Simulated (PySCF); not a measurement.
## Does the structure fit the spectrum?

A compound C$_{8}$H$_{10}$P$_{2}$ gives the data below (simulated from a calculation) and was assigned the structure `Cc1cpc(C2CC2)cp1`.

¹³C{¹H} NMR (computed): δ 194.2 (CH), 179.1 (C), 163.1 (CH), 151.5 (C), 28.5 (CH3), 23.7 (CH), 9.2 (CH2, 2C).

¹H NMR (600 MHz, computed): δ 10.72 (m, 1H), 9.32 (m, 1H), 3.11 (m, 3H), 2.14 (m, 1H), 1.10 (m, 2H), 0.70 (m, 2H).

One averaged value for each set of equivalent atoms, no solvent model, non-relativistic, single conformer. Shieldings: GIAO PBE0/pcSseg-1; geometry from GFN2-xTB; PySCF 2.14.0 with density-fitted response routines.

δ = σ(ref) − σ, references computed at the same level: ¹H and ¹³C against TMS.

Question: Compare with the shifts computed for the proposed structure, pairing carbons in order of shift.

Answer: Mapped SMILES: `[CH3:1][c:2]1[cH:3][p:4][c:5]([CH:6]2[CH2:7][CH2:8]2)[cH:9][p:10]1`. Hydrogens are named by the atom that carries them.

```csv
atom,computed for proposal,given list,difference
C5,189.2,194.2,-5.0
C2,178.4,179.1,-0.7
C3,167.3,163.1,+4.2
C9,164.1,151.5,+12.6
C1,29.3,28.5,+0.8
C6,28.4,23.7,+4.7
C7,23.6,9.2,+14.4
C8,23.6,9.2,+14.4
```

The rms difference is 8.9 ppm and the largest +14.4 ppm at C7 (three-membered-ring carbon). The carbon types in order of shift don't match either: C, C, CH, CH, CH3, CH, CH2, CH2 for the proposal against CH, C, CH, C, CH3, CH, CH2, CH2 in the data. The proposal doesn't fit.

Question: Which isomer fits?

Answer: SMILES Cc1pcpcc1C1CC1.

- δC 194.2, 163.1: aromatic CH.
- δC 179.1, 151.5: substituted aromatic carbon.
- δC 23.7, 9.2: three-membered-ring carbon; carbons of three-membered rings are unusually shielded.
- δH 10.72, 9.32: hydrogen on an aromatic CH; aromatic region.

Other isomers checked: Cc1cpc(C2CC2)pc1 (rms 15.7 ppm); C=Cc1pccpc1CC (rms 54.7 ppm).

The shifts were computed for this structure.

Splittings by ³¹P in the carbon and heteronuclear signals aren't shown, as no couplings were computed. Shifts are as computed. Against solution values, carbons near 30 ppm lie about +3 ppm off and those near 130 ppm about +5 ppm. Of 1211 compounds with measured shifts, 218 miss one by over three times the rms of a fit or turn the order of signals round; such compounds aren't used in these exercises. Multiplicities follow the n + 1 count of equivalent neighbours, as no J values were calculated; m marks all less simple cases, F and P coupling included.

Cost: 4 timed runs behind this (PBE0/pcSseg-1 NMR shielding; inputs of 20 atoms) took 36 s to 2.1 min of wall time each, on one thread (processor not recorded).
